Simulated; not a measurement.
# Molecular dynamics of BCl₂H₄NO

Input:

```yaml
crystal:
  periodic: [false, false, false]
  atoms:
    - { symbol: B, position_ang: [-0.182726, 0.119822, 0.310684] }
    - { symbol: "N", position_ang: [0.018493, 0.311215, 1.827863] }
    - { symbol: H, position_ang: [-0.664995, -0.138856, 2.424362] }
    - { symbol: H, position_ang: [0.953543, 0.132428, 2.176116] }
    - { symbol: Cl, position_ang: [1.278108, -0.477748, -0.581199] }
    - { symbol: Cl, position_ang: [-1.75878, -0.724551, -0.102747] }
    - { symbol: O, position_ang: [-0.366431, 1.666673, 0.100971] }
    - { symbol: H, position_ang: [-1.257241, 1.885832, -0.205299] }
    - { symbol: H, position_ang: [-0.278272, 1.542185, 1.258052] }
basis:
  gaussian: { orbitals: def2-mTZVP }
hamiltonian:
  xc: pbe0
  dispersion: d4
md:
  timestep: 0.5
  n_steps: 200
  ensemble: nve
  temperature: 100.0
  initial_velocities: maxwell_boltzmann
  seed: 11382
```

Launched with:

```bash
$ dft run input.yaml --threads 4 --pin off --max-ram 5120MiB --backend cpu --events-out ev --progress --plain --runs-dir out
```

It starts at the highest image of a converged band. Of that band: Neighbouring images differ by up to 1.4 eV, so the band resolves the path poorly. A vibrational analysis at the climbing image gives one clearly imaginary mode, 1353i cm⁻¹: a first-order saddle point.

Output, in part (step lines, the closing report, with atoms numbered from 0):

```
md step     0: t =     0.00 fs  T =   100.0 K  F+E_penalty+E_count = -29316.05649976 eV  E_kin = 0.090482 eV  conserved = -29315.96601776 eV  (27 SCF iters)
md step     1: t =     0.50 fs  T =    98.6 K  F+E_penalty+E_count = -29316.05519383 eV  E_kin = 0.089205 eV  conserved = -29315.96598911 eV  (24 SCF iters)
md step     2: t =     1.00 fs  T =    94.6 K  F+E_penalty+E_count = -29316.05152898 eV  E_kin = 0.085616 eV  conserved = -29315.96591312 eV  (24 SCF iters)
md step     3: t =     1.50 fs  T =    89.4 K  F+E_penalty+E_count = -29316.04668453 eV  E_kin = 0.080863 eV  conserved = -29315.96582199 eV  (25 SCF iters)
md step     4: t =     2.00 fs  T =    84.4 K  F+E_penalty+E_count = -29316.04207745 eV  E_kin = 0.076324 eV  conserved = -29315.96575368 eV  (24 SCF iters)
md step     5: t =     2.50 fs  T =    80.7 K  F+E_penalty+E_count = -29316.03877158 eV  E_kin = 0.073037 eV  conserved = -29315.96573503 eV  (24 SCF iters)
md step     6: t =     3.00 fs  T =    78.8 K  F+E_penalty+E_count = -29316.03706153 eV  E_kin = 0.071292 eV  conserved = -29315.96576924 eV  (24 SCF iters)
md step     7: t =     3.50 fs  T =    78.0 K  F+E_penalty+E_count = -29316.03642245 eV  E_kin = 0.070588 eV  conserved = -29315.96583492 eV  (25 SCF iters)
[... lines left out ...]
Total energy: -29316.68410978 eV, -1077.3682694722 hartree
Atom 0 at    -0.227653     0.206474     0.131281 Å, force    -0.659323     2.567761     1.015293 eV/Å
Atom 1 at     0.061298     0.229319     1.863457 Å, force    -1.235832     0.689873     2.023947 eV/Å
Atom 2 at     0.341180    -0.645626     2.312970 Å, force     0.689731    -0.053230    -0.571501 eV/Å
Atom 3 at     0.783553     0.980449     2.058695 Å, force    -1.013744    -1.341372    -0.251433 eV/Å
Atom 4 at     1.383526    -0.470292    -0.557158 Å, force    -1.043748     0.068407     0.289298 eV/Å
Atom 5 at    -1.902432    -0.714254    -0.040265 Å, force     1.685318     0.553151    -0.023979 eV/Å
Atom 6 at    -0.414384     1.670185    -0.069368 Å, force    -0.069568    -2.281305    -0.009939 eV/Å
Atom 7 at     0.407426     2.166095    -0.152781 Å, force     0.069870    -0.304738    -0.239712 eV/Å
Atom 8 at    -0.786377     0.449318     2.524421 Å, force     1.577295     0.101454    -2.231972 eV/Å
Dipole moment:     0.477713     0.268685     1.235395 e Å
```

The steps, from the saved trajectory:

```csv
time (fs),T (K),potential energy less start (eV),conserved less start (meV/atom)
0,100,0.000,0.00
3,79,0.019,0.03
6,65,0.032,0.03
9,74,0.023,0.01
12,104,-0.003,0.06
15,314,-0.193,0.07
18,721,-0.563,-0.08
21,993,-0.810,-0.22
24,909,-0.732,0.07
27,1135,-0.940,-0.36
30,947,-0.768,-0.19
33,768,-0.604,0.11
36,1051,-0.864,-0.34
39,931,-0.753,-0.13
42,613,-0.464,0.08
45,674,-0.521,-0.17
48,709,-0.551,0.00
51,580,-0.434,-0.02
54,581,-0.436,-0.06
57,765,-0.601,0.07
60,856,-0.685,-0.13
63,806,-0.639,0.03
66,986,-0.802,0.01
69,1040,-0.854,-0.31
72,582,-0.436,0.11
75,657,-0.504,-0.01
78,1097,-0.906,-0.38
81,948,-0.766,0.05
84,1060,-0.871,-0.26
87,1035,-0.847,-0.10
90,1018,-0.830,-0.01
93,1062,-0.871,-0.16
96,1050,-0.860,-0.05
99,903,-0.727,-0.06
```

The run went to its last step. The conserved energy stayed within 0.38 meV per atom of its start (net change 0.039 meV per atom), so the integration is sound. The kinetic energy rose, since the run started high on the potential surface and went downhill. A run of 0.1 ps of so small a system gives no equilibrium averages. The orbitals stay closed-shell, which can raise the energy where a bond breaks towards radicals; this wasn't checked here.

Between its relaxed ends the band would form B1–O7, N2–H9 and break O7–H9. These pairs go: B1–O7 1.57 → 1.49 Å, N2–H9 1.39 → 1.10 Å, O7–H9 1.17 → 2.89 Å. In the last frame they stand as after the step (other bonds may differ from the relaxed reactants and products). It ends as one piece, BCl2H4NO. Pairs count as bonded within 1.25 times the sum of covalent radii (0.12 Å more for H–H).

Last frame:

```xyz
9
Properties=species:S:1:pos:R:3
B -0.228 0.206 0.131
N 0.061 0.229 1.863
H 0.341 -0.646 2.313
H 0.784 0.980 2.059
Cl 1.383 -0.470 -0.557
Cl -1.902 -0.714 -0.040
O -0.414 1.670 -0.069
H 0.407 2.166 -0.153
H -0.786 0.449 2.524
```

Time of the run: 5.7 min on 4 threads of Arm Neoverse V1, with other jobs on the host, peak memory 0.28 GiB.
